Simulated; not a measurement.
Reactions of `[SH][GeH2][CH](Cl)Cl`.

Gas-phase electronic energies from the program, PBE0-D4/def2-TZVP geometries. CCSD(T)/CBS adds triple-zeta CCSD(T) − MP2 to the extrapolated MP2 energy (def2 sets, frozen cores). This one scheme is used for every species. Functionals use def2-TZVPP. For Br, Ge outer-core shells are correlated without core-valence functions, which leaves a few kJ/mol of doubt a bond. Scalar relativity is left out up to krypton. Each species was taken in one conformer, which may not be the lowest.

```csv
reaction,ωB97X-V (kJ/mol),HF/CBS(def2) (kJ/mol),PBE-D4 (kJ/mol)
`[SH][GeH2][CH](Cl)Cl` + `C[SiH2]C=N` → `N=[CH][GeH2][SH]` + `C[SiH2]C(Cl)Cl`,-10,-14,-9
`[SH][GeH2][CH](Cl)Cl` + `C[SiH2]C(F)(F)F` → `C[SiH2][GeH2][SH]` + `FC(F)(F)C(Cl)Cl`,-21,-24,-22
`[SH][GeH2][CH](Cl)Cl` + `C#N` → `N#[C][GeH2][SH]` + `ClCCl`,-41,-64,-36
`[SH][GeH2][CH](Cl)Cl` + HBr → `ClC(Cl)Br` + `[SH][GeH3]`,60,57,54
`[SH][GeH2][CH](Cl)Cl` + `N[SiH2]C(Cl)Cl` → `N[SiH2][GeH2][SH]` + `ClC(Cl)C(Cl)Cl`,11,18,6
`[SH][GeH2][CH](Cl)Cl` + `FCC(F)(F)F` → `F[CH2][GeH2][SH]` + `FC(F)(F)C(Cl)Cl`,24,29,25
`[SH][GeH2][CH](Cl)Cl` + HCl → `[SH][GeH2][Cl]` + `ClCCl`,-96,-125,-91
```

Give the CCSD(T)/CBS values in the same order. (Best estimate.)

The calculation gave: -7, -18, -34, 64, 13, 29, -87 kJ/mol.

Largest T1 diagnostic: 0.014, for `C#N`.

Wall times of runs on species here (2 to 12 atoms): PBE-D4/def2-TZVPP single point (20 runs), 0.25 to 3.7 s each; CCSD(T)/def2-TZVPP single point (20 runs), 0.25 s to 7.7 min each. They ran on 2 to 4 threads of various AMD EPYC, Arm Neoverse and Intel Xeon processors (where recorded). Some hosts were shared, so the times are rough. The program was a development build.
